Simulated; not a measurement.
All-electron atom: Ra4.5+ in [Hg] 6p(up 2.5, down 1) (fractional occupations, a model configuration). Method: scalar-relativistic Kohn-Sham, r2SCAN, spin-polarised, spherical densities, finite nucleus; meta-GGA in the generalised Kohn-Sham scheme; Fermi nuclear charge, rms radius 5.7211 fm; computed with a radial shooting solver on a logarithmic mesh with Libxc functionals.

Unscreened Slater integrals over Kohn-Sham orbitals (hartree). They are taken over the spin-up orbitals.

F0(6p,6p): 0.47142
F2(6p,6p): 0.26111
F0(6p,6s): 0.50560
G1(6p,6s): 0.32509
F0(6p,5d): 0.56808
F2(6p,5d): 0.19786
G1(6p,5d): 0.064560
G3(6p,5d): 0.060561
F0(6s,6s): 0.55346
F0(6s,5d): 0.64854
G2(6s,5d): 0.11929
F0(5d,5d): 0.90822
F2(5d,5d): 0.48139
F4(5d,5d): 0.32644

Derived for the open shells (J is the average intra-shell exchange parameter used in DFT+U). 6p: J = F2/5 = 0.05222 hartree.

The run behind this took 0.21 s (wall time) on one thread (processor not recorded).
